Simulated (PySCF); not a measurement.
## A ladder of Hamiltonians for Rg⁹⁹⁺ (roentgenium, charge +99)

Occupied: 1s1/2, 2s1/2, 2p1/2, 2p3/2, 3s1/2. Hartree-Fock calculated with PySCF 2.14 in an even-tempered Gaussian basis (15 s from 22 bohr⁻², ratio 2.7; 14 p from 27 bohr⁻², ratio 2.7), Gaussian nucleus throughout. NR is non-relativistic, sf-X2C the spin-free one-electron X2C Hamiltonian, X2C adds the bare one-electron spin-orbit term, X2C-SNSO screens it by Boettger's factors, DC is four-component Dirac-Coulomb, and the Gaunt and Breit terms are added at first order (total energies over the DC spinors, levels after relaxing the spinors in that mean field). QED terms are absent. Levels marked empty are virtual spinors of this ion; the basis has s and p functions only, so 3d, which can lie below the n = 4 levels, is absent.

```
Hamiltonian  E (hartree)  E − E(DC) (hartree)  CPU seconds
         NR  -24854.2073            5396.1666         0.31
     sf-X2C  -29953.7197             296.6541         0.24
        X2C  -30227.7999              22.5739         0.23
   X2C-SNSO  -30215.3963              34.9775         0.23
         DC  -30250.3738               0.0000           10
   DC+Gaunt  -30189.1959              61.1780           18
   DC+Breit  -30194.0689              56.3050           47
```

```json
{"level (eV)": "1s1/2", "NR": "-159897.8", "sf-X2C": "-199138.9", "X2C": "-198912.3", "X2C-SNSO": "-198922.6", "DC": "-199363.7", "DC+Gaunt": "-198378.0", "DC+Breit": "-198436.8"}
{"level (eV)": "2s1/2", "NR": "-37210.4", "sf-X2C": "-49115.0", "X2C": "-49056.3", "X2C-SNSO": "-49058.9", "DC": "-49146.5", "DC+Gaunt": "-49015.2", "DC+Breit": "-49027.5"}
{"level (eV)": "2p1/2", "NR": "-36602.7", "sf-X2C": "-39961.1", "X2C": "-48355.3", "X2C-SNSO": "-48114.5", "DC": "-48224.2", "DC+Gaunt": "-48003.7", "DC+Breit": "-48019.0"}
{"level (eV)": "2p3/2", "NR": "-36602.7", "sf-X2C": "-39961.1", "X2C": "-37578.3", "X2C-SNSO": "-37616.5", "DC": "-37658.8", "DC+Gaunt": "-37546.1", "DC+Breit": "-37562.9"}
{"level (eV)": "3s1/2", "NR": "-15882.5", "sf-X2C": "-19653.0", "X2C": "-19642.0", "X2C-SNSO": "-19642.4", "DC": "-19663.9", "DC+Gaunt": "-19627.9", "DC+Breit": "-19632.5"}
{"level (eV)": "3p1/2 (empty)", "NR": "-15519.6", "sf-X2C": "-16906.1", "X2C": "-19192.7", "X2C-SNSO": "-19129.7", "DC": "-19159.1", "DC+Gaunt": "-19103.1", "DC+Breit": "-19108.9"}
{"level (eV)": "3p3/2 (empty)", "NR": "-15519.6", "sf-X2C": "-16906.1", "X2C": "-16224.4", "X2C-SNSO": "-16235.4", "DC": "-16245.2", "DC+Gaunt": "-16215.5", "DC+Breit": "-16221.6"}
{"level (eV)": "4s1/2 (empty)", "NR": "-8679.8", "sf-X2C": "-10196.8", "X2C": "-10192.6", "X2C-SNSO": "-10192.7", "DC": "-10200.7", "DC+Gaunt": "-10187.4", "DC+Breit": "-10189.4"}
```

```csv
interval (eV),X2C,X2C-SNSO,DC,DC+Gaunt,DC+Breit
2p3/2 − 2p1/2,10780,10500,10570,10460,10460
3p3/2 − 3p1/2,2968,2894,2914,2888,2887
```

Weight of the small component: 1s1/2 0.201, 2s1/2 0.0504, 2p1/2 0.0508, 2p3/2 0.0391, 3s1/2 0.0198, 3p1/2 0.0196, 3p3/2 0.0164, 4s1/2 0.00986.

The whole ladder took 78 s of wall time on 1 thread of Neoverse-V1 (shared host), launched as `OMP_NUM_THREADS=1 python relrun3.py TASK.json OUT` (a driver that calls PySCF for each Hamiltonian).
